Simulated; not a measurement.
All-electron atom: Tb IV in [Kr] 4d10 4f8 5s2 5p5.75 6p0.25 (fractional occupations, a model configuration). Method: Dirac Kohn-Sham, LDA (Slater exchange, Perdew-Wang correlation), spin-unpolarised, spherical densities, point nucleus; open shells fill j = l - 1/2 first; computed with a radial shooting solver on a logarithmic mesh with Libxc functionals.

Normalised radial functions P(r) = r R(r) (large component), r in bohr:

```
   r/bohr * 4d5/2, o 4f7/2, + 6p1/2 (the largest magnitude, 1.37, reaches the edge; | marks zero, & curves that meet)
  0.00192                             &
 0.002602                             &
 0.003526                             &
 0.004779                             &
 0.006477                             &
 0.008778                             &
   0.0119                             &+
  0.01612                             &+
  0.02185                             o&
  0.02961                             o &
  0.04014                             o +*
  0.05439                             o +   *
  0.07372                             |&       *
  0.09911                            +| o          *
   0.1343                           + |  o            *
    0.182                          +  |      o     *
   0.2467                            +|  *        o
   0.3344                *            |  +             o
   0.4532    *                        |   +                o
   0.6142  *                          |+                    o
   0.8323          *             +    |                  o
    1.128                    * +      |             o
    1.529                          &  |        o
    2.072                             *   o+
    2.808                             * o         +
    3.806                             &           +
    5.158                             &     +
     6.99                             & +
    9.473                             &
```

4d5/2: eigenvalue -177.86 eV, 1 radial node at r = 0.263 bohr, <r> = 0.627 bohr, 90 % of the charge inside 0.942 bohr. 4f7/2: eigenvalue -35.636 eV, 0 radial nodes, <r> = 0.831 bohr, 90 % of the charge inside 1.42 bohr. 6p1/2: eigenvalue -18.814 eV, 4 radial nodes at r = 0.0880, 0.261, 0.645, 1.71 bohr, <r> = 3.50 bohr, 90 % of the charge inside 4.98 bohr.

Time and hardware: the calculation behind this took 0.17 s of wall time on one thread (processor not recorded).
